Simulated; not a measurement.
`[SiH3][S][GeH3]` + `OBOCO` → `O[SiH2][S][GeH3]` + `BOCO`  (redistribution)

Calculated with an electronic-structure code (gas phase, PBE0-D4/def2-TZVP geometries, no zero-point term in ΔE). CCSD(T)/CBS adds triple-zeta CCSD(T) − MP2 to the extrapolated MP2 energy (def2 sets, frozen cores). Functionals use def2-TZVPP. B3LYP here is the variant with VWN-RPA as its local correlation; programs differ in this. For Ge outer-core shells are correlated without core-valence functions, which leaves a few kJ/mol of doubt a bond. Scalar relativity is left out up to krypton. One conformer a species, not always the lowest.

Question: Is it downhill or uphill in electronic energy at CCSD(T)/CBS, and by how much? (An estimate is asked.)

Answer: the program gave: Uphill: ΔE = +8.4 kcal/mol.

Question: What do these levels give: PBE-D4, r2SCAN-D4, B3LYP-D4, B2PLYP, PBE, PBE0, HF/def2-TZVPP, MP2/def2-TZVPP, SCS-MP2/def2-TZVPP, CCSD/def2-TZVPP, MP2/CBS(def2), CCSD/CBS(def2)? (Estimate.)

Answer: The calculation gave: PBE-D4 10.3, r2SCAN-D4 9.8, B3LYP-D4 9.1, B2PLYP 8.9, PBE 10.6, PBE0 10.5, HF/def2-TZVPP 9.1, MP2/def2-TZVPP 8.4, SCS-MP2/def2-TZVPP 8.2, CCSD/def2-TZVPP 9.2, MP2/CBS(def2) 7.6, CCSD/CBS(def2) 8.4 kcal/mol.

Largest T1 diagnostic among the species: 0.013.

Wall times of runs on species here (9 to 10 atoms): PBE-D4/def2-TZVPP single point (4 runs), 1 to 3 s each on 2 to 4 threads; PBE0-D4/def2-TZVP vibrational analysis (2 runs), 2 to 2.2 min each on 2 threads. They ran on various AMD EPYC and Intel Xeon processors (where recorded). Some hosts were shared, so the times are rough. The program was a development build.
